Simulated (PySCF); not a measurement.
A ladder of Hamiltonians for Bh(93+) (bohrium, charge +93)

Occupied: 1s1/2, 2s1/2, 2p1/2, 2p3/2, 3s1/2, 3p1/2. Hartree-Fock calculated with PySCF 2.14 in an even-tempered Gaussian basis (18 s from 20 bohr⁻², ratio 2.3; 17 p from 24 bohr⁻², ratio 2.3), Gaussian nucleus throughout. NR is non-relativistic, sf-X2C the spin-free one-electron X2C Hamiltonian, X2C adds the bare one-electron spin-orbit term, X2C-SNSO screens it by Boettger's factors, DC is four-component Dirac-Coulomb, and the Gaunt term is added at first order (total energies over the DC spinors, levels after relaxing the spinors in that mean field). QED terms are absent. Levels marked empty are virtual spinors of this ion; the basis has s and p functions only, so 3d, which can lie below the n = 4 levels, is absent.

```
Hamiltonian  E (hartree)  E − E(DC) (hartree)  CPU seconds
        X2C  -28773.9727              16.9132         0.62
   X2C-SNSO  -28760.8831              30.0027         0.62
         DC  -28790.8858               0.0000           34
   DC+Gaunt  -28734.1459              56.7400           57
```

```
   level (eV)        X2C   X2C-SNSO         DC   DC+Gaunt
        1s1/2  -179896.1  -179907.1  -180255.0  -179370.2
        2s1/2   -43554.8   -43558.4   -43625.2   -43508.6
        2p1/2   -42835.1   -42645.0   -42722.7   -42530.8
        2p3/2   -34045.1   -34080.4   -34115.6   -34015.5
        3s1/2   -17364.1   -17365.2   -17381.6   -17351.5
        3p1/2   -17098.2   -17048.6   -17069.8   -17020.4
3p3/2 (empty)   -14502.1   -14512.3   -14520.5   -14494.7
4s1/2 (empty)    -9038.5    -9038.9    -9045.0    -9033.6
```

| interval (eV) | X2C | X2C-SNSO | DC | DC+Gaunt |
| --- | --- | --- | --- | --- |
| 2p3/2 − 2p1/2 | 8790 | 8565 | 8607 | 8515 |

Weight of the small component: 1s1/2 0.183, 2s1/2 0.0454, 2p1/2 0.0457, 2p3/2 0.0360, 3s1/2 0.0177, 3p1/2 0.0176, 3p3/2 0.0149, 4s1/2 0.00905.

Koopmans' value for the highest occupied level at DC+Gaunt: 17020.4 eV, against an ionisation energy of 17000 ± 400 eV (theoretical estimate listed by NIST; NIST Atomic Spectra Database, ionization energies); the former lacks relaxation, correlation, QED and recoil.

The whole ladder took 100 s of wall time on 1 thread of Neoverse-N1 (shared host), launched as `OMP_NUM_THREADS=1 python relrun2.py TASK.json OUT` (a driver that calls PySCF for each Hamiltonian).
